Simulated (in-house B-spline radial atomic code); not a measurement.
The outermost shell (largest non-relativistic mean radius) with and without relativity; Dirac values are averaged over j. Computed with a radial B-spline atomic code at the basis-set limit: non-relativistic Hartree-Fock and Dirac-Hartree-Fock, averages of the configuration (point nuclei without relativity, finite nuclei with it).

For ions that NIST doesn't list, the configuration is carried over from the isoelectronic series.

```json
{"ion": "O5+", "configuration": "[He] 2s1", "outermost shell": "2s", "radius non-relativistic (bohr)": "0.89424", "radius Dirac (bohr)": "0.89334", "radius change (%)": "-0.10092", "level non-relativistic (eV)": "-137.883", "level Dirac (eV)": "-138.01", "spin-orbit splitting (eV)": "-"}
{"ion": "Sc5+", "configuration": "[Ne] 3s2 3p4", "outermost shell": "3p", "radius non-relativistic (bohr)": "1.0607", "radius Dirac (bohr)": "1.059", "radius change (%)": "-0.16181", "level non-relativistic (eV)": "-112.766", "level Dirac (eV)": "-112.86", "spin-orbit splitting (eV)": "0.63921"}
{"ion": "Nb5+", "configuration": "[Ar] 3d10 4s2 4p6", "outermost shell": "4p", "radius non-relativistic (bohr)": "1.2428", "radius Dirac (bohr)": "1.2342", "radius change (%)": "-0.69621", "level non-relativistic (eV)": "-101.952", "level Dirac (eV)": "-102.44", "spin-orbit splitting (eV)": "2.4711"}
{"ion": "Ag5+", "configuration": "[Kr] 4d6", "outermost shell": "4d", "radius non-relativistic (bohr)": "1.1491", "radius Dirac (bohr)": "1.1558", "radius change (%)": "0.58751", "level non-relativistic (eV)": "-86.900", "level Dirac (eV)": "-85.993", "spin-orbit splitting (eV)": "0.77729"}
{"ion": "Os5+", "configuration": "[Xe] 4f14 5d3", "outermost shell": "?", "radius non-relativistic (bohr)": "?", "radius Dirac (bohr)": "?", "radius change (%)": "?", "level non-relativistic (eV)": "?", "level Dirac (eV)": "?", "spin-orbit splitting (eV)": "?"}
{"ion": "Hg5+", "configuration": "[Xe] 4f14 5d7", "outermost shell": "5d", "radius non-relativistic (bohr)": "1.2819", "radius Dirac (bohr)": "1.2939", "radius change (%)": "0.93594", "level non-relativistic (eV)": "-82.467", "level Dirac (eV)": "-80.611", "spin-orbit splitting (eV)": "2.3716"}
{"ion": "Bi5+", "configuration": "[Xe] 4f14 5d10", "outermost shell": "?", "radius non-relativistic (bohr)": "?", "radius Dirac (bohr)": "?", "radius change (%)": "?", "level non-relativistic (eV)": "?", "level Dirac (eV)": "?", "spin-orbit splitting (eV)": "?"}
{"ion": "U5+", "configuration": "[Rn] 5f1", "outermost shell": "6p", "radius non-relativistic (bohr)": "1.7474", "radius Dirac (bohr)": "1.6754", "radius change (%)": "-4.1203", "level non-relativistic (eV)": "-75.509", "level Dirac (eV)": "-78.475", "spin-orbit splitting (eV)": "11.431"}
{"ion": "Fl5+", "configuration": "[Rn] 5f14 6d7 7s2", "outermost shell": "7s", "radius non-relativistic (bohr)": "2.3397", "radius Dirac (bohr)": "1.9001", "radius change (%)": "-18.791", "level non-relativistic (eV)": "-55.345", "level Dirac (eV)": "-70.097", "spin-orbit splitting (eV)": "-"}
```

(1) Fill in the row of Os5+.

(2) Fill in the row of Bi5+.

Results:

(1) outermost shell: 5d; radius non-relativistic (bohr): 1.462; radius Dirac (bohr): 1.4783; radius change (%): 1.11; level non-relativistic (eV): -70.675; level Dirac (eV): -69.082; spin-orbit splitting (eV): 1.4008.

(2) outermost shell: 5d; radius non-relativistic (bohr): 1.1768; radius Dirac (bohr): 1.1864; radius change (%): 0.82029; level non-relativistic (eV): -91.394; level Dirac (eV): -89.333; spin-orbit splitting (eV): 3.3084.

Run times: 18 timed runs behind this took 0.03 to 2.1 s of wall time each (median 0.22 s), on one thread (processor not recorded).
